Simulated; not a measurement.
# Two structures, one formula

The two ends of one reaction step of CH$_{4}$F$_{4}$Si, singlet (PBE0-D4/def2-TZVP).

A:

Si1  (-0.820, 0.923, -1.697)
F2  (0.691, 1.041, -1.319)
F3  (-0.953, 0.243, -3.097)
F4  (-1.565, 0.063, -0.628)
F5  (-1.454, 2.350, -1.749)
H6  (1.475, -0.342, 1.049)
C7  (0.821, -0.923, 1.698)
H8  (0.029, -0.283, 2.087)
H9  (1.399, -1.330, 2.527)
H10  (0.377, -1.740, 1.130)
(Å)

B:

```xyz
10
angstrom
Si -0.9237 0.2319 -0.4291
F 2.6512 0.4710 -0.6606
F 0.1209 0.2715 -1.6370
F -2.1729 -0.5649 -0.9649
F -1.3758 1.7231 -0.1974
H 1.9317 0.4274 -1.2428
C -0.1770 -0.5215 1.0528
H -0.8705 -0.4816 1.8949
H 0.7385 0.0092 1.3221
H 0.0775 -1.5660 0.8618
```

Basis: def2-TZVPP; cores frozen in the correlated methods. B3LYP uses VWN-RPA correlation.

Task: Which structure is lower at CCSD(T), and by how much? (An estimate is asked for; the value comes from the calculation.)

Result: Computed: A, by 120.1 kJ/mol (electronic energy, against the other). By their contacts, A is a complex of SiF₄ ([F][Si]([F])([F])[F]) + CH₄ and B is a complex of CH₃F₃Si ([CH3][Si]([F])([F])[F]) + HF.

All methods give the same order:

```tsv
method	E(B) − E(A) (kJ/mol)
SPW92	93.0
PBE-D4	102.1
BLYP-D4	112.3
r2SCAN-D4	119.2
B97M-V	125.3
PBE0-D4	107.3
B3LYP-D4	116.1
r2SCAN0-D4	119.5
BHLYP-D4	123.3
CAM-B3LYP-D4	117.8
wB97X-V	114.7
wB97M-V	114.1
B2PLYP	122.4
PBE-QIDH	116.0
RPA on PBE	121.8
HF	145.3
MP2	120.0
CCSD	123.5
CCSD(T)	120.1
```

The T1 diagnostic stays at or below 0.011.

Labels in which every atom is bracketed show which atoms are joined, not bond orders.

For scale, one of the runs: CCSD(T)/def2-TZVPP, 253 basis functions, launched by `dft run in.yaml --threads 8 --pin off --events-out ev --progress --plain --max-ram 19148MiB`. Time: 3.4 min of wall clock on 8 CPU threads of an Intel Xeon; the host was shared. Peak host memory: 6.2 GiB.
